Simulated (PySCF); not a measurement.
These are PBE-D3(BJ)/def2-TZVP // PBE0-D3(BJ)/def2-SVP in PySCF values and carry that method's errors. Isolated molecules, 0 K electronic values unless said otherwise. One relaxed conformer stands for a flexible species; it need not be the lowest. Delta-SCF ions had no search for a lower state. 

Reference species (SMILES): `[SiH3]C([SiH3])([SiH3])[SiH3]` (neutral, multiplicity 1).

HOMO–LUMO gap: 6.45 eV
LUMO: -1.16 eV
vertical ionisation energy (Delta-SCF): 9.98 eV

Changed species: `CCC([SiH3])([SiH3])CC` (C–C–C–Si torsion 56°, Si–C–C–C torsion 58°) (2 of 4 SiH3 replaced by C2H5; the reference has 0 of 4 SiH3 replaced by C2H5).

Question: Predict the effect on the HOMO–LUMO gap, LUMO and vertical ionisation energy (Delta-SCF).

Answer: the HOMO–LUMO gap falls by 0.19 eV, to 6.26 eV; the LUMO rises by 0.85 eV, to -0.31 eV; the vertical ionisation energy (Delta-SCF) drops by 0.87 eV, to 9.11 eV.
